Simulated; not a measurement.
The same substitution along the group B, Al, Ga.

Isolated molecules relaxed with PBE0-D4/def2-TZVP; ΔE leaves out vibrations. CCSD(T)/CBS is the MP2 limit (def2-TZVPP, def2-QZVPP) plus CCSD(T) − MP2 in def2-TZVPP, frozen cores. This one scheme is used for every species. Functionals use def2-TZVPP. def2 core potentials past Kr. For Ga, Te outer-core shells are correlated without core-valence functions, which leaves a few kJ/mol of doubt a bond. Scalar relativity is left out up to krypton. One conformer a species, not always the lowest.

| reaction | r2SCAN-D4 (kJ/mol) | MP2/CBS(def2) (kJ/mol) |
| --- | --- | --- |
| `N=CBO` + `[SiH3][TeH]` → `N=C[Te][SiH3]` + `BO` | 33 | 32 |
| `N=[CH][AlH][OH]` + `[SiH3][TeH]` → `N=C[Te][SiH3]` + `[OH][AlH2]` | 5 | 5 |
| `N=[CH][GaH][OH]` + `[SiH3][TeH]` → `N=C[Te][SiH3]` + `[OH][GaH2]` | -9 | -5 |

Task: Give the CCSD(T)/CBS values in the same order. (An estimate is asked.)

Result: The calculation gave: 40, 12, 2 kJ/mol.

Largest T1 diagnostic: 0.015, for `[OH][GaH2]`.

Wall-clock times of runs on species here: PBE0-D4/def2-TZVP vibrational analysis (7 runs), 13 s to 2.2 min each. They ran on 2 threads of Arm Neoverse V1 or Arm Neoverse V2 (where recorded). Some shared hosts; development build.
